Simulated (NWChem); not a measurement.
```csv
,SMILES,formula,geometry optimised at
A,[NH]C(N)=S,"CH3N2S, doublet","PBE0/def2-SVP, spin-unrestricted"
B,[BH]F,"BHF, doublet","PBE0-D3(BJ)/def2-TZVP, spin-unrestricted"
C,[S]S,"HS2, doublet","PBE-D3(BJ)/def2-SVP, spin-unrestricted"
D,F[B]F,"BF2, doublet","PBE0/def2-SVP, spin-unrestricted"
```

Question: Rank by dipole moment, lowest first, as NWChem gives it at B3LYP/def2-TZVP. Flexible species stand in one conformer each, which need not be the lowest.

Answer: D (0.31 D), B (0.59 D), C (1.57 D), A (2.10 D)
